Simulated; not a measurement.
Harmonic frequencies (cm⁻¹) at PBE0-D4/def2-TZVP from the program: 190, 332, 392, 694, 766, 829, 968, 1013, 1031, 1118, 1251, 1336, 1399, 1457, 1477, 1499, 2738, 3044, 3112, 3120, 3138.

(1) Which molecule is it?
A. `CC1BO1`
B. `BC(=C)O`
C. `BCC=O`
D. `BC1CO1`

Answers

(1) A.

Wall times of runs on species here: PBE0-D4/def2-TZVP vibrational analysis (4 runs), 77 s to 6.5 min each. They ran on 2 threads of various AMD EPYC, Arm Neoverse and Intel Xeon processors. Shared hosts; development build.
